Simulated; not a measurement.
Values are calculated unless marked as measured or tabulated.
Species: Rf VIII. Configuration: [Rn] 5f11 (the NIST ground configuration). Code: a radial shooting solver on a logarithmic mesh with Libxc functionals. Model: Dirac Kohn-Sham, BLYP, spin-unpolarised, spherical densities, finite nucleus; open shells fill j = l - 1/2 first; Fermi nuclear charge, rms radius 5.95 fm (estimated from 0.836 A^(1/3) + 0.57 fm).

Normalised radial functions P(r) = r R(r) (large component), r in bohr:

r,5f7/2,6d3/2
0.00117,0.0000,0.0001
0.001574,0.0000,0.0002
0.002116,0.0000,0.0003
0.002844,0.0000,0.0006
0.003824,0.0000,0.0012
0.005141,0.0000,0.0022
0.006913,0.0001,0.0044
0.009294,0.0002,0.0086
0.0126,0.0007,0.0169
0.01693,0.0019,0.0320
0.02277,0.0054,0.0582
0.03061,0.0144,0.0995
0.04115,0.0360,0.1553
0.05533,0.0839,0.2109
0.07439,0.1771,0.2282
0.1,0.3292,0.1522
0.1345,0.5171,-0.0398
0.1808,0.6435,-0.2573
0.2431,0.5461,-0.2936
0.3268,0.1173,-0.0192
0.4394,-0.5285,0.3680
0.5907,-1.0516,0.4361
0.7942,-1.1634,0.0082
1.068,-0.8998,-0.5937
1.436,-0.5091,-0.9095
1.93,-0.2030,-0.7697
2.595,-0.0518,-0.3974
3.489,-0.0071,-0.1125
4.691,-0.0004,-0.0145

5f7/2: eigenvalue -114.23 eV, 1 radial node at r = 0.346 bohr, <r> = 0.877 bohr, 90 % of the charge inside 1.34 bohr. 6d3/2 (empty): eigenvalue -80.222 eV, 3 radial nodes at r = 0.128, 0.331, 0.797 bohr, <r> = 1.67 bohr, 90 % of the charge inside 2.39 bohr.

Timing: the run behind this took 0.27 s (wall time) on one thread (processor not recorded).
